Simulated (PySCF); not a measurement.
These compounds are isomers of formula C$_{5}$H$_{7}$ClN$_{2}$Si.

A. SMILES C=Cc1cnc(Cl)n1[SiH3]
B. `C1=NC=C(C(=C)Cl)N1[SiH3]`
C. SMILES [SiH3]N1C(C=C)=C(Cl)N=C1

Spectrum 1. 1H NMR (400 MHz, computed): δ 7.77 (s, 1H), 6.62 (m, 1H), 6.09 (m, 1H), 5.44 (m, 1H), 4.94 (s, 3H). 13C{1H} NMR (computed): δ 143.4 (C), 139.9 (C), 135.0 (CH), 131.0 (CH), 116.9 (CH2).

Spectrum 2. 1H NMR (400 MHz, computed): δ 7.01 (s, 1H), 6.88 (m, 1H), 6.78 (m, 1H), 5.70 (m, 1H), 5.03 (s, 3H). 13C{1H} NMR (computed): δ 143.8 (C), 141.4 (CH), 133.1 (C), 128.4 (CH), 121.9 (CH2).

Spectrum 3. 1H NMR (400 MHz, computed): δ 7.79 (m, 1H), 7.26 (m, 1H), 6.09 (br s, 1H), 5.53 (br s, 1H), 5.24 (s, 3H). 13C{1H} NMR (computed): δ 147.6 (CH), 141.4 (C), 139.2 (CH), 137.9 (C), 114.6 (CH2).

[PySCF 2.14: PBE0/pcSseg-1 with gauge-including orbitals; GFN2-xTB structure; non-relativistic Hamiltonian; averaged over atoms made equivalent by symmetry, fast rotation or ring inversion; a single conformation; no solvent model]

δ = σ(ref) − σ, references computed at the same level: 1H, 13C vs TMS. Where no couplings were computed, multiplicities follow the n + 1 count of equivalent neighbours, and m marks all less simple cases (inequivalent or close neighbours, rings, F or P nearby). Shifts are as computed. Against solution values, carbons near 30 ppm lie about +3 ppm off and those near 130 ppm about +5 ppm; carbons on Cl a further +6 ppm. Of 1211 compounds with measured shifts, 218 miss one by over three times the rms of a fit or turn the order of signals round; such compounds aren't used in these exercises. Carbons bonded to Cl come out too deshielded.

Q: Match each spectrum to its structure.

A: 1–A, 2–C, 3–B.

- Spectrum 1 (A): 5 13C signals; δC 131.0 is an alkene CH; δC 116.9 is a terminal =CH2 carbon.
- Spectrum 2 (C): 5 13C signals; δC 128.4 is an alkene CH; δC 121.9 is a terminal =CH2 carbon.
- Spectrum 3 (B): 5 13C signals; δC 141.4 is a fully substituted alkene carbon; δC 114.6 is a terminal =CH2 carbon.

Time and hardware: 3 timed runs behind this (PBE0/pcSseg-1 NMR shielding; inputs of 16 atoms) needed 35 to 79 s of wall time each, on one thread of Arm Neoverse N1 or Arm Neoverse V2. The hosts were shared with other jobs.
